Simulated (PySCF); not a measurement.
**Finite-field polarisability of Se²⁺ (selenium, charge +2)**

[Ar] 3d10 4s2 4p2, high-spin 3P determinant. Computed with PySCF 2.14 in def2-TZVPPD, with the non-relativistic Hamiltonian (point nucleus). Frozen: [Ar] 3d10. Energy changes in a uniform field (μhartree):

| axis | F (au) | HF | MP2 | CCSD | CCSD(T) |
| --- | --- | --- | --- | --- | --- |
| x | 0.0045 | -101.930 | -99.108 | -98.718 | -98.629 |
| x | 0.009 | -407.727 | -396.446 | -394.883 | -394.528 |
| y | 0.0045 | -99.458 | -97.193 | -96.708 | -96.619 |
| y | 0.009 | -397.877 | -388.822 | -386.876 | -386.519 |

By symmetry the remaining axis equals y.

**Question.** Derive α along x at CCSD(T) from the two fields.

**Answer.** With ΔE = −αF²/2 − γF⁴/24, α = −(16 ΔE(F) − ΔE(2F))/(6F²) = 9.741 bohr³.

**Question.** And the mean polarisability at each level?

**Answer.** The components xx, yy, zz at CCSD(T) are 9.741, 9.542, 9.542, the third axis being equal by symmetry to one of the two computed. Means: HF 9.904, MP2 9.662, CCSD 9.617, CCSD(T) 9.608 bohr³.
